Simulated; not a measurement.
Question: Name a neutral molecule of C, S, Si and H with LUMO energy (B3LYP/def2-TZVPP) between -0.25 and 0.05 eV and HOMO–LUMO gap (B3LYP/def2-TZVPP) between 6.50 and 6.80 eV (PBE0-D4/def2-TZVP geometry).

Answer: `CC(C)S[SiH3]` (0.01 eV, 6.67 eV); `CCS[SiH3]` (-0.01 eV, 6.66 eV); `CCS[SiH2]C` (-0.02 eV, 6.50 eV). Other molecules can fit too; these were computed, each in one conformer that needn't be the lowest.

B3LYP here is the variant with VWN-RPA as its local correlation; programs differ in this.

Wall-clock time of a run on species here: PBE0-D4/def2-TZVP vibrational analysis, 6.6 min. It ran on 2 threads (processor not recorded). Development build of the program.
